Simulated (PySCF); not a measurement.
B(Cl)(Me)2(OH2) (C2H8BClO), SMILES CB(C)Cl.O (of its parts, which are bonded in the computed structure), neutral, multiplicity 1. Atoms are numbered in the order given.

```xyz
13

B     -0.0982     0.2536     0.2751
Cl     0.9794    -0.5115    -1.0546
C      0.4870     0.0646     1.7402
H      0.8030    -0.9689     1.9621
H     -0.2295     0.3835     2.5150
H      1.3854     0.6926     1.8509
C     -0.7152     1.6548    -0.1490
H     -1.4614     2.0139     0.5787
H     -1.1790     1.6506    -1.1499
H      0.0907     2.4052    -0.1848
O     -1.4294    -0.8179     0.2212
H     -1.0519    -1.6989     0.3720
H     -1.7111    -0.8228    -0.7074
```

Coordinates come from a PBE0-D3(BJ)/def2-SVP optimisation. The structure was generated by enumeration; whether it is a known compound was not checked.

These are PBE0/pcSseg-1 run with PySCF values and carry that method's errors.

GIAO shieldings, no solvent; atoms alike by connectivity are averaged. δ = σ(ref) − σ: ¹¹B against BF3 (σ = 88.8 ppm); ³⁵Cl against HCl (σ = 945.9 ppm); ¹³C against TMS (σ = 186.3 ppm); ¹H against TMS (σ = 31.56 ppm); ¹⁷O against H2O (σ = 334.2 ppm), references at their B3LYP-D3(BJ)/def2-TZVP geometries, non-relativistic (without spin–orbit terms, shifts of atoms bonded to Cl or Br come out too high).

Computed chemical shifts:
| nucleus | atoms | count | δ (ppm) |
|---|---|---|---|
| ¹¹B | B1 | 1 | 6.4 |
| ³⁵Cl | Cl2 | 1 | 85.0 |
| ¹³C | C3, C7 | 2 | 11.6 |
| ¹H | H12, H13 | 2 | 3.20 |
| ¹H | H4, H5, H6, H8, H9, H10 | 6 | 0.53 |
| ¹⁷O | O11 | 1 | 108.8 |
